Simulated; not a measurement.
Reactions of FH₅InNSi (`N[SiH2][InH][F]`).

Program: an electronic-structure code. Geometries: PBE0-D4/def2-TZVP. ΔE: electronic, gas phase. CBS: MP2 limit from def2 TZ/QZ plus the TZ coupled-cluster correction, frozen cores. This one scheme is used for every species. Double bonds are as drawn, so ΔE can hold a change between cis and trans. DFT in def2-TZVPP. No spin–orbit coupling; open shells (•) take unrestricted orbitals. def2 core potentials past Kr. For In, Se, Te outer-core shells are correlated without core-valence functions, which leaves a few kJ/mol of doubt a bond. Scalar relativity is left out up to krypton. Each species was taken in one conformer, which may not be the lowest.

| reaction | r2SCAN-D4 (kJ/mol) | CCSD(T)/CBS(def2) (kJ/mol) |
| --- | --- | --- |
| `N[SiH2][InH][F]` + H₂ → `[F][InH][SiH3]` + NH₃ | 24 | 22 |
| `N[SiH2][InH][F]` + `[SiH3]S` → `N[SiH2]S[SiH3]` + `[F][InH2]` | -41 | -40 |
| `N[SiH2][InH][F]` + `O[SiH3]` → `N[SiH2]O[SiH3]` + `[F][InH2]` | -91 | -94 |
| `N[SiH2][InH][F]` + H₂Te → `N[SiH2][TeH]` + `[F][InH2]` | -34 | -34 |
| `N[SiH2][InH][F]` + `N/C(F)=N/CF` → `N[SiH2]/N=C(/N)F` + `F[CH2][InH][F]` | -42 | -46 |
| `N[SiH2][InH][F]` + `CC` → `C[CH2][InH][F]` + `N[SiH3]` | 63 | 54 |
| `N[SiH2][InH][F]` + `N[SiH](O)S` → `N[SiH2]S[SiH](N)O` + `[F][InH2]` | -59 | -55 |
| `N[SiH2][InH][F]` + `C[SeH]` → `C[Se][InH][F]` + `N[SiH3]` | -76 | -81 |
| `N[SiH2][InH][F]` → `[F][InH2]` + `N[SiH]` | 201 | 189 |
| `N[SiH2][InH][F]` → `[F][InH]`• + `N[SiH2]`• | 238 | 271 |

Largest T1 diagnostic: 0.021, for `[F][InH]`•.

Wall times of runs on species here (2 to 14 atoms): PBE0-D4/def2-TZVPP single point (24 runs), 0.05 to 15 s each on 2 to 4 threads, plus one NVIDIA H100 GPU for one of the runs; PBE0-D4/def2-TZVP vibrational analysis (22 runs), 0.15 s to 2.4 min each on 2 to 4 threads. They ran on various AMD EPYC and Arm Neoverse processors (where recorded). Some hosts and some GPUs were shared, so the times are rough. The program was a development build.
